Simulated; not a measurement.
Values are calculated unless marked as measured or tabulated.
At44+, 41 electrons, occupied as [Kr] 4d5 (the NIST ground configuration). Code: a radial shooting solver on a logarithmic mesh with Libxc functionals. Model: non-relativistic Kohn-Sham, TPSS, spin-polarised, spherical densities, point nucleus; open shells are filled with parallel spins first (spin-orbit coupling, left out, can overturn this in heavy ions); meta-GGA in the generalised Kohn-Sham scheme; relativity is left out, which matters for an element this heavy.

Radial electron density D(r) = 4 pi r^2 rho(r):

```
   r/bohr * D(r) (the largest magnitude, 154, reaches the edge; | marks zero)
0.0005925 |*
0.0006681 |*
0.0007532 |*
0.0008493 |*
0.0009576 | *
  0.00108 | *
 0.001217 | *
 0.001373 |  *
 0.001547 |   *
 0.001745 |   *
 0.001967 |    *
 0.002218 |      *
 0.002501 |       *
  0.00282 |         *
 0.003179 |           *
 0.003585 |             *
 0.004042 |               *
 0.004557 |                  *
 0.005138 |                     *
 0.005793 |                        *
 0.006531 |                           *
 0.007364 |                              *
 0.008303 |                                 *
 0.009362 |                                   *
  0.01056 |                                     *
   0.0119 |                                      *
  0.01342 |                                      *
  0.01513 |                                      *
  0.01706 |                                     *
  0.01923 |                                    *
  0.02169 |                                   *
  0.02445 |                                   *
  0.02779 |                                     *
  0.03133 |                                        *
  0.03533 |                                           *
  0.03983 |                                                *
  0.04491 |                                                    *
  0.05063 |                                                      *
  0.05709 |                                                      *
  0.06437 |                                                    *
  0.07258 |                                                 *
  0.08183 |                                             *
  0.09226 |                                            *
    0.104 |                                             *
   0.1173 |                                               *
   0.1322 |                                                 *
   0.1491 |                                                *
   0.1681 |                                          *
   0.1895 |                                  *
   0.2137 |                         *
    0.241 |                    *
   0.2717 |                  *
   0.3063 |                   *
   0.3454 |                   *
   0.3894 |                *
   0.4391 |            *
    0.495 |       *
   0.5582 |   *
   0.6293 |*
   0.7096 *
      0.8 *
    0.902 *
    1.017 *
    1.147 *
```

D(r) has 4 maxima, at r = 0.0133, 0.0540, 0.135, 0.329 bohr, and minima at 0.0228, 0.0930, 0.272 bohr, inside which lie 1.91, 11.42, 29.35 electrons.

The run behind this took 0.14 s (wall time) on one thread (processor not recorded).
